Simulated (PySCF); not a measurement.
Geometry (Å), atoms numbered from 1 in this order:
```xyz
12

Zn   -0.262   -0.390    0.709
C    -0.269   -0.420    2.658
H    -0.741    0.487    3.073
H     0.755   -0.471    3.064
H    -0.824   -1.288    3.050
C    -0.249   -0.362   -1.249
C     0.556    0.772   -1.884
H    -1.299   -0.316   -1.594
H     0.126   -1.338   -1.606
H     0.525    0.741   -2.987
H     0.180    1.765   -1.585
H     1.619    0.738   -1.597
```

Geometry: PBE0-D3(BJ)/def2-SVP; GIAO shifts from PySCF, gas phase, non-relativistic, averaged over equivalent atoms.

At PBE/pcSseg-1 (pcSseg-2 on Zn) (164 basis functions, 29 s wall time on 1 thread of an Intel Xeon Platinum 8259CL, shared host):
```
      atoms  δ (ppm)
         C7     12.3
         C6      9.2
         C2    -10.9
H10/H11/H12     1.24
      H8/H9     0.54
   H3/H4/H5    -0.36
```

Referencing at the same level of theory: ¹³C (σ = 180.03 ppm) and ¹H (σ = 31.20 ppm) against TMS.

Question: What do these become at B3LYP/pcSseg-1 (pcSseg-2 on Zn)?

Answer: 
```tsv
atoms	δ at B3LYP/pcSseg-1 (pcSseg-2 on Zn)	change
C7	12.7	+0.4
C6	7.3	-1.9
C2	-12.2	-1.3
H10/H11/H12	1.24	+0.00
H8/H9	0.39	-0.15
H3/H4/H5	-0.42	-0.06
```

Referencing at the same level of theory: ¹³C (σref 179.24) and ¹H (σref 31.38) against TMS.

The largest change is at C6 (carbon bonded to C, Zn, 2 H). Cost: 164 basis functions, 18 s wall time on 1 thread of an Intel Xeon Platinum 8259CL, shared host. The order of the carbon signals is the same at both levels.
